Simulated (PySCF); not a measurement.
Job file and geometry (Å, from GFN2-xTB) of an NMR shielding run on SMILES C1C(F)=C[Si@@H](C=C)[C@H]1Br, C6H8BrFSi, GIAO PBE0/pcSseg-1 NMR shielding, non-relativistic, gas phase (PySCF 2.14.0, density-fitted response routines); density fitting, a coarse starting grid and PySCF grid level 2 are the driver's defaults:

```
$ OMP_NUM_THREADS=1 python probes_run.py task.json out

{"job": {"kind": "nmr", "xc": "PBE0", "basis": "pcSseg-1"}, "charge": 0, "multiplicity": 1}
C      3.208704    -0.569686     0.092594
C      1.972063    -0.707549     0.545642
Si     0.480457     0.084061    -0.271600
C     -0.269059     1.521579     0.669170
C     -1.575358     1.337271     0.799512
F     -2.392620     2.214459     1.411824
C     -2.244234     0.126601     0.231825
C     -1.171373    -0.903260    -0.100415
Br    -1.018363    -2.203610     1.375158
H      4.057577    -1.013705     0.588636
H      3.425846    -0.004238    -0.798868
H      1.814498    -1.287814     1.446790
H      0.703460     0.369102    -1.696195
H      0.223227     2.393860     1.060150
H     -2.770384     0.414241    -0.685202
H     -2.999591    -0.248770     0.927985
H     -1.451849    -1.510511    -0.957452
```

Question: What does the program print?

Answer: 
```
coarse grid: 69904 points
cycle   1  E = -3195.7162585996  dE = -5.780e-02  |g| = 8.817e-01  |ddm| = 3.966e+00
cycle   2  E = -3195.6767587738  dE =  3.950e-02  |g| = 8.076e-01  |ddm| = 9.650e-01
cycle   3  E = -3195.7814884096  dE = -1.047e-01  |g| = 2.492e-01  |ddm| = 7.084e-01
cycle   4  E = -3195.7944862174  dE = -1.300e-02  |g| = 7.360e-02  |ddm| = 2.382e-01
cycle   5  E = -3195.7956903594  dE = -1.204e-03  |g| = 1.759e-02  |ddm| = 7.693e-02
cycle   6  E = -3195.7957448369  dE = -5.448e-05  |g| = 5.551e-03  |ddm| = 1.742e-02
cycle   7  E = -3195.7957513302  dE = -6.493e-06  |g| = 1.132e-03  |ddm| = 5.514e-03
final grid: 146832 points
cycle   8  E = -3195.7957413870  dE =  3.463e-07  |g| = 1.719e-03  |ddm| = 3.590e-03
cycle   9  E = -3195.7957400656  dE =  1.321e-06  |g| = 2.889e-03  |ddm| = 4.097e-03
cycle  10  E = -3195.7957421392  dE = -2.074e-06  |g| = 2.114e-04  |ddm| = 2.528e-03
cycle  11  E = -3195.7957421504  dE = -1.120e-08  |g| = 3.368e-05  |ddm| = 2.221e-04
cycle  12  E = -3195.7957421506  dE = -2.037e-10  |g| = 1.171e-05  |ddm| = 3.333e-05
converged SCF energy = -3195.7957421506

GIAO shielding tensors (ppm)
atom      isotropic    diamagn.    paramagn.     s11        s22        s33       span
  0 C       41.666     252.086    -210.420    -86.389     44.987    166.400    252.789
  1 C       45.293     261.484    -216.191    -73.622     37.507    171.994    245.616
  2 Si     357.860     880.810    -522.950    320.798    365.647    387.134     66.337
  3 C       86.470     263.898    -177.428     -4.061    100.056    163.414    167.475
  4 C        3.008     253.664    -250.656   -104.496     47.078     66.441    170.937
  5 F      238.631     472.317    -233.686     98.734    252.489    364.671    265.937
  6 C      139.805     251.733    -111.928    114.678    141.165    163.573     48.895
  7 C      143.904     252.314    -108.410    115.446    146.431    169.836     54.390
  8 Br    2183.323    3123.257    -939.934   1433.397   2136.883   2979.688   1546.291
  9 H       25.087      27.387      -2.300     21.443     24.329     29.489      8.045
 10 H       25.353      30.613      -5.260     21.073     24.535     30.449      9.377
 11 H       24.606      31.232      -6.626     20.528     22.481     30.808     10.280
 12 H       26.557      30.021      -3.464     23.201     24.494     31.975      8.774
 13 H       26.677      30.550      -3.873     24.361     26.139     29.532      5.171
 14 H       28.434      29.439      -1.005     24.240     26.205     34.858     10.618
 15 H       28.838      29.856      -1.018     23.627     29.366     33.521      9.894
 16 H       27.958      31.395      -3.437     21.695     26.474     35.706     14.012
```

Relativistic effects, spin–orbit coupling among them, are left out; they matter for Br and for the light atoms bonded to it.

Size and cost of the density-fitted run: 224 basis functions, 54 s wall time on 1 thread of an Arm Neoverse V1, shared host; peak memory 1.1 GiB.
